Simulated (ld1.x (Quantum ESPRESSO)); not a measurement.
**Building the RRKJ potential for Te (LDA (PZ), fully relativistic).**

* Element: Te
* Generator: ld1.x (Quantum ESPRESSO) 7.5
* Type: norm-conserving RRKJ (Kleinman–Bylander form)
* Functional: LDA (PZ)
* Relativity: fully relativistic
* Frozen core: [Kr] 4d10
* Valence charge: 6
* Reference configuration: 5s1.5 5p4.5
* Partial waves: 5p (bound): rc 2.30 bohr; 5d channel at 0.3 Ry: rc 2.00 bohr; 5s (bound): rc 1.85 bohr
* Local potential: the s channel
* Core correction: none

Open shells are filled in proportion to 2j + 1 (rel_dist='average').

Q: Does the generator finish with these settings?

A: No. ld1.x (Quantum ESPRESSO) 7.5 stopped with "compute_phi: phi has nodes before r_c": the RRKJ expansion in Bessel functions gave a pseudo-wave with a node inside its radius. Before that it printed "This function has    1 nodes for 0 < r <    2.279".

Cost: the calculation behind this lasted 0.2 s of wall time on one thread (processor not recorded).
